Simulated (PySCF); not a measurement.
Predicted microwave data (PBE0-D3(BJ)/def2-SVP geometry optimisation, gas phase in PySCF) for one isomer of C2H11GeNSi:

| Item | Value |
| --- | --- |
| Rotational constants | A = 2704, B = 1727, C = 1160 MHz |
| Dipole components | \|μa\| = 0.21 D, \|μb\| = 0.84 D, \|μc\| = 0.14 D |
| Inertial defect | -43.62 u·Å² |
| κ | -0.26 |

Question: Which candidate fits, each taken in the one conformer that was computed?
A. `[CH3:1][CH2:2][Ge@@H:3]([NH2:4])[SiH3:5]` with C1–C2–Ge3–N4 -60°, C2–Ge3–N4–H -58° and 67°
B. `[CH3:1][CH2:2][N:3]([SiH3:4])[GeH3:5]` with C1–C2–N3–Si4 -91°
C. `[CH3:1][CH2:2][NH:3][SiH2:4][GeH3:5]` with C1–C2–N3–Si4 82°, C2–N3–Si4–Ge5 49°

Answer: B. It is CC[N]([SiH3])[GeH3], an asymmetric top, point group C1. The candidates at the same level (rigid rotor, commonest isotopes):

```tsv
SMILES	A (MHz)	B (MHz)	C (MHz)	μa (D)	μb (D)	μc (D)	Δ (u·Å²)	point group	rotor
CCN[SiH2][GeH3]	4150	1057	931.1	1.56	0.01	0.31	-57.10	C1	near-prolate asymmetric top
CC[N]([SiH3])[GeH3]	2704	1727	1160	0.21	0.84	0.14	-43.62	C1	asymmetric top
C[CH2][Ge@@H]([NH2])[SiH3]	2700	1893	1435	1.78	0.30	0.39	-101.81	C1	asymmetric top
```

`C[CH2][Ge@@H]([NH2])[SiH3]` has C 24 % too high; `CCN[SiH2][GeH3]` has A 53 % too high. No structure here is proved a minimum.

Run times: 3 timed runs behind this (PBE0-D3(BJ)/def2-SVP geometry optimisation; inputs of 16 atoms) needed 99 s to 1.8 min of wall time each, on one thread of Arm Neoverse V2. The hosts were shared, so the times are rough.
